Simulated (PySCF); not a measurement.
These compounds are isomers of formula C₈H₁₄Si.

A. `CC#C/C=C(\[SiH3])C(C)C`
B. SMILES [C@@H]1(C=C)[SiH2]C[C@H]1C(=C)C
C. `[C@@H]1([C@@]2(C)CC[SiH2]2)C(C)=C1`
D. `InChI=1S/C8H14Si/c1-4-6-8(3)7-9-5-2/h4-6H,1-2,7,9H2,3H3/b8-6+`

Spectrum 1. 1H NMR (500 MHz, computed): δ 6.89 (m, 1H), 6.51 (m, 1H), 6.41 (m, 1H), 6.23 (m, 1H), 6.12 (d, 1H), 5.35 (m, 1H), 5.28 (m, 1H), 4.41 (m, 2H), 2.02 (s, 3H), 1.92 (t, 2H). 13C{1H} NMR (computed): δ 144.6 (C), 143.0 (CH2), 140.4 (CH), 139.7 (CH), 133.4 (CH), 120.4 (CH2), 30.4 (CH2), 20.4 (CH3).

Spectrum 2. 1H NMR (500 MHz, computed): δ 6.97 (d, 1H), 4.29 (m, 1H), 4.12 (m, 1H), 2.48 (s, 3H), 2.28 (m, 1H), 1.95 (m, 1H), 1.42 (m, 1H), 1.30 (s, 3H), 1.29 (m, 1H), 1.17 (m, 1H). 13C{1H} NMR (computed): δ 139.6 (C), 118.3 (CH), 46.7 (C), 36.6 (CH2), 32.8 (CH), 29.1 (CH3), 15.7 (CH3), 0.8 (CH2).

Spectrum 3. 1H NMR (500 MHz, computed): δ 6.49 (s, 1H), 4.27 (s, 3H), 2.31 (sept, 1H), 2.24 (s, 3H), 1.10 (d, 6H). 13C{1H} NMR (computed): δ 163.7 (C), 128.5 (CH), 103.6 (C), 86.6 (C), 36.9 (CH), 25.1 (CH3), 6.1 (CH3).

Spectrum 4. 1H NMR (500 MHz, computed): δ 6.33 (m, 1H), 5.35 (m, 1H), 5.33 (m, 1H), 4.94 (m, 1H), 4.94 (m, 1H), 4.87 (m, 1H), 4.51 (m, 1H), 2.68 (m, 1H), 2.49 (m, 1H), 1.98 (s, 3H), 1.94 (m, 1H), 1.41 (m, 1H). 13C{1H} NMR (computed): δ 171.0 (C), 151.7 (CH), 115.5 (CH2), 113.8 (CH2), 49.1 (CH), 47.5 (CH), 29.5 (CH3), 16.9 (CH2).

One computed conformer, non-relativistic Hamiltonian, no solvent model, one averaged value for each set of equivalent atoms. σ from GIAO-PBE0/pcSseg-1; geometry: GFN2-xTB; PySCF 2.14.

Scale: 1H and 13C vs TMS (reference shieldings calculated alike). Where no couplings were computed, multiplicities follow the n + 1 count of equivalent neighbours, and m marks all less simple cases (inequivalent or close neighbours, rings, F or P nearby). Shifts are as computed. Against solution values, carbons near 30 ppm lie about +3 ppm off and those near 130 ppm about +5 ppm. Of 1211 compounds with measured shifts, 218 miss one by over three times the rms of a fit or turn the order of signals round; such compounds aren't used in these exercises.

Task: Which spectrum belongs to which compound?

Result: 1–D, 2–C, 3–A, 4–B.

- Spectrum 1 (D): 8 13C signals; δC 144.6 is a fully substituted alkene carbon; δC 143.0 is a terminal =CH2 carbon.
- Spectrum 2 (C): 8 13C signals; δC 139.6 is a fully substituted alkene carbon; δC 118.3 is an alkene CH.
- Spectrum 3 (A): 7 13C signals; δC 163.7 is a fully substituted alkene carbon; δC 128.5 is an alkene CH.
- Spectrum 4 (B): 8 13C signals; δC 151.7 is an alkene CH; δC 115.5 is a terminal =CH2 carbon.

Timing: 4 timed runs behind this (PBE0/pcSseg-1 NMR shielding; inputs of 23 atoms) took 38 s to 2.4 min of wall time each, on one thread of various Arm Neoverse and Intel Xeon processors. The hosts were shared with other jobs, which can slow a run.
